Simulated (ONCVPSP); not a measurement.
# Building the ONCV potential for Ga (BLYP, fully relativistic).

ONCVPSP 4.0.1 was run on this input:

```
# ATOM AND REFERENCE CONFIGURATION
# atsym  z   nc   nv     iexc    psfile
  Ga 31.00    6    2  -106131      upf
#
#   n    l    f
    1    0    2.00
    2    0    2.00
    2    1    6.00
    3    0    2.00
    3    1    6.00
    3    2   10.00
    4    0    2.00
    4    1    1.00
#
# PSEUDOPOTENTIAL AND OPTIMIZATION
# lmax
    1
#
#   l,   rc,      ep,       ncon, nbas, qcut
    0    1.50    0.00    4    8    4.00
    1    0.70    0.00    4    7   12.10
#
# LOCAL POTENTIAL
# lloc, lpopt,  rc(5),   dvloc0
    4    5    0.65    6.00
#
# VANDERBILT-KLEINMAN-BYLANDER PROJECTORs
# l, nproj, debl
    0    1    2.60
    1    2    1.30
#
# MODEL CORE CHARGE
# icmod, fcfact, rcfact
    3    2.75    1.45
#
# LOG DERIVATIVE ANALYSIS
# epsh1, epsh2, depsh
   -2.00    5.00    0.02
#
# OUTPUT GRID
# rlmax, drl
    6.00    0.01
#
# TEST CONFIGURATIONS
# ncnf
    4
# nvcnf
#   n    l    f
    2
    4    0    2.00
    4    1    0.00
#
    2
    4    0    1.00
    4    1    0.00
#
    2
    4    0    2.00
    4    1    0.50
#
    2
    4    0    1.00
    4    1    2.00
#
```

Command:

```bash
oncvpspr.x < Ga.dat > Ga.out
```

Output (shortened: citation, most of the input echo, consistency checks and plot data are left out):

```
[... start of the log left out ...]
    Residual kinetic energy error=  6.45D-05 Ha

    Energy error per electron        Cutoff
         Ha          eV             Ha
         0.01000     0.27211       26.77
         0.00100     0.02721       39.03
         0.00010     0.00272       51.97
         0.00001     0.00027      256.95

Calculating optimized projector #   2

 for l=   1

    Fraction of norm inside rc  0.023382
    Optimizing pswf for qcut=  12.08 a_B^-1,  ecut=  72.93 Ha
    Residual kinetic energy error=  1.03D-04 Ha

    Energy error per electron        Cutoff
         Ha          eV             Ha
         0.01000     0.27211       31.09
         0.00100     0.02721       42.86
         0.00010     0.00272       73.42
         0.00001     0.00027      231.60

Construct Vanderbilt / Kleinmman-Bylander projectors

B matrix Hermiticity error, ll=  1  kap= -2
   1   2    3.2565D-05

  Orthonormal projector coefficients  7.8329E+01  7.1122E+00

B matrix Hermiticity error, ll=  1  kap=  1
   1   2    3.3212D-05

  Orthonormal projector coefficients  7.7939E+01  6.8483E+00
oncvpsp_r: lschvkbb convergence ERROR, n= 2  l= 1
```

The run stopped because the bound-state solver with the separable projectors failed.

The run took about 2 s on one core of a shared server CPU.
